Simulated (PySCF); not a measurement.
Constitutional and geometric isomers with formula C3H6S. All species are isolated molecules in the gas phase. One relaxed conformer stands for each flexible species; it need not be the lowest. Strings in code marks are SMILES. All members: neutral, multiplicity 1. Level: ωB97X-D3(BJ)/def2-TZVP // PBE0-D3(BJ)/def2-TZVP (PySCF). Delta-SCF ions had no search for a lower state.  The removal energy is E(N − 1 electrons) − E(N electrons) at the parent's geometry; ε(HOMO) is measured against the vacuum level.

```tsv
species	−ε(HOMO) (eV)	vertical ionisation energy (Delta-SCF) (eV)
`C/C=C/S` (C–C–S–H torsion 0°)	8.52	8.48
`C/C=C\S` (C–C–S–H torsion 0°)	8.60	8.56
`CC(C)=S`	8.70	8.59
`C1CSC1`	8.71	8.69
`C=C(C)S` (C–C–S–H torsion 0°)	8.77	8.72
`SC1CC1` (H–S–C–C torsion 37°)	8.91	withheld
`C=CCS` (C–C–C–S torsion -119°, C–C–S–H torsion 57°)	9.30	9.32
```

Task: Fit vertical ionisation energy (Delta-SCF) = a + b·x to the 6 complete rows by least squares, with x = −ε(HOMO) in eV. Give a, b and the rms residual, and predict the withheld value.

Result: Means of the 6 rows: x̄ = 8.7667, ȳ = 8.7267 eV. Σ(x − x̄)² = 0.38073 and Σ(x − x̄)(y − ȳ) = 0.41623, so b = 1.093 and a = ȳ − b·x̄ = -0.855 eV. The rms residual is 0.031 eV. At x = 8.91 the line gives 8.88 eV. The run for `SC1CC1` (H–S–C–C torsion 37°) gave 8.93 eV, so the line is off by 0.05 eV, within twice the rms residual.

Codes: PySCF.
